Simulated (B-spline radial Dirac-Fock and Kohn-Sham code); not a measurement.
# EELS cross sections of the Bk M5 (3d5/2) edge

System: the Bk atom in the configuration [Rn] 5f9 7s2. Level of theory: the first Born approximation with generalised oscillator strengths from a Dirac-Hartree-Slater potential (longitudinal and transverse terms; continuum final states only, so no white lines or fine structure); a radial finite-basis atomic code. The edge is taken at 4127.0 eV (tabulated value).

Partial cross sections σ(β, Δ) in barn, integrated over a window Δ above the edge and up to the collection semi-angle β, for parallel illumination:

```
E₀ (kV)  β (mrad)  Δ = 25 eV  Δ = 50 eV  Δ = 100 eV  Δ = 200 eV  Δ = 300 eV
     60         5      0.174      0.448       0.986        1.96        2.80
     60        10      0.678       1.75        3.85        7.64        11.0
     60        20       2.47       6.38        14.1        28.0        40.2
     80         5      0.240      0.620        1.37        2.71        3.88
    100         5      0.309      0.796        1.75        3.48        4.99
    120         5      0.378      0.977        2.15        4.27        6.12
    120        20       4.34       11.2        24.8        49.5        71.4
    120       100       17.6       45.2         100         203         298
    200        10       2.33       6.03        13.3        26.5        38.2
    200        20       5.86       15.2        33.6        67.3        97.4
    200        50       12.0       31.0        68.8         139         203
    200       100          ?          ?           ?           ?           ?
    300        20       7.03       18.2        40.4        81.1         118
    300       100       14.3       36.4        80.7         164         241
```

Question: Give the row for 200 kV and 100 mrad.

Answer: 15.6 b for 25 eV, 39.9 b for 50 eV, 88.5 b for 100 eV, 180 b for 200 eV, 264 b for 300 eV.

Values without a named source are computed, but for edge energies of neutral atoms, which are taken from tables.
